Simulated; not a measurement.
Species: C₂HClF₃, net charge 0, doublet state. It need not be the lowest isomer of its formula. SMILES: FC([CH]Cl)(F)F
Coordinates optimised at B3LYP-D3(BJ)/def2-TZVP:
```xyz
7

C     -0.7386    -0.3504    -0.4490
C      0.7112    -0.2614    -0.1418
F      1.2192     0.9650    -0.3855
F      1.3852    -1.1440    -0.9025
F      0.9865    -0.5386     1.1506
Cl    -1.8261     0.6583     0.3499
H     -1.1092    -1.0622    -1.1675
```
Charge 0, spin multiplicity 2.

Wanted: atomisation energy (electronic, to ground-state atoms), in kcal/mol. Cores are frozen in the correlated levels unless marked. UHF or UKS for open shells. Spin-orbit coupling is left out. Non-relativistic. The coupled-cluster limit lacks core correlation, which all-electron functionals hold. CBS marks a two-point X^-3 extrapolation of the correlation energy; Hartree-Fock from the larger set. The bracket is a focal-point correction in the basis named.

```
level                                                                 program  atomisation energy (kcal/mol)
-------------------------------------------------------------  --------------  -----------------------------
PBE-D4/def2-TZVPD                                             unnamed + dftd4                            ___
revPBE-D4/def2-TZVPD                                          unnamed + dftd4                            ___
PBE0/def2-QZVPP                                                       unnamed                          634.5
B2GP-PLYP-D3(BJ)/def2-TZVPD                                   unnamed + dftd3                          618.5
RI-MP2/CBS(cc-pV(T+d)Z,cc-pV(Q+d)Z)+[CCSD(T)-MP2]/cc-pV(T+d)Z         unnamed                          625.4
```

Problem. Complete the blanks.

Solution. 
- PBE-D4/def2-TZVPD, atomisation energy (kcal/mol): 663.6
- revPBE-D4/def2-TZVPD, atomisation energy (kcal/mol): 636.0
